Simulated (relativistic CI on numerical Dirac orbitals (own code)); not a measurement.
**One change at a time: Fr⁴⁶⁺**

Base calculation: Dirac-Coulomb-Breit CI, orbitals from a KLI potential per configuration, QED by a radiative potential, unscaled Slater integrals.

Configurations in the expansion (outside the closed core [Ar] 3d10): 4s²4p⁶4d⁵, 4s²4p⁶4d⁴4f, 4s²4p⁵4d⁶, 4s²4p⁵4d⁵4f, 4s4p⁶4d⁶, 4s4p⁶4d⁵4f, 4s²4p⁶4d⁴5s, 4s²4p⁶4d³4f5s, 4s²4p⁶4d⁴5p, 4s²4p⁶4d⁴5d, 4s²4p⁵4d⁵5s, 4p⁶4d⁶4f, 4s²4p⁶4d⁴5f, 4s²4p⁶4d³5s5p, 4s4p⁶4d⁴4f5s, 4s²4p⁶4d⁴5g, 4s²4p⁶4d⁴6s, 4p⁶4d⁷, 4p⁵4d⁸, 4p⁵4d⁷4f, 4s²4p⁶4d³5s², 4s²4p⁶4d²4f5s², 4s²4p⁵4d³4f5s², 4s4p⁶4d³4f5s². Double excitations out of closed p, d and f shells are left out; levels of such configurations are missing from the list, as are those of other unlisted configurations, and high levels can miss mixing partners. These lack a partner that the ground configuration has and come out too high: 4s²4p⁵4d⁵5s.

Variants: (1) valence Slater integrals scaled by 0.9; (2) only the first configuration. Shifts of the energy above 4s²4p⁶4d⁵ ²D5/2, in cm⁻¹, for the lowest level and the first level of each name with at least 55 % of one term (blank where a level changes its place among those of its configuration and J or its character, or is not in the variant):

```
            Level     Base    Δ(1)   Δ(2)
  4s²4p⁶4d⁵ ²D5/2        0       0      0
  4s²4p⁶4d⁵ ²D3/2   475776  -12221  -3550
  4s²4p⁶4d⁵ ⁴G9/2   662443   +2003  +5323
 4s²4p⁶4d⁵ ²I13/2   677295    +535  +7797
  4s²4p⁶4d⁵ ⁴D1/2   681295    +544  +3103
  4s²4p⁶4d⁵ ²G7/2   726416   -4180  +5369
  4s²4p⁶4d⁵ ⁴F5/2   737444   -5569   -659
  4s²4p⁶4d⁵ ²P3/2   862319  -18006  +1810
4s²4p⁵4d⁶ ⁴H°13/2  2371329  +11376
```

At this charge energies of transitions that change n are usually good to better than 1 %, and those within a shell (Δn = 0) to a few per cent.

Ionisation energy from the two ground configurations alone: base 2449.61 eV. The NIST ASD value (theoretical) is 2450 eV.

LS names give the leading component of a level, which can be under half, so a name can repeat, a term be missing and a line seem to break the LS rules.

Run times: 3 timed runs behind this took 0.1 to 23 s of wall time each, on one thread of Intel Xeon Platinum 8259CL (Skylake/Cascade Lake). The hosts were shared with other jobs, which can slow a run.
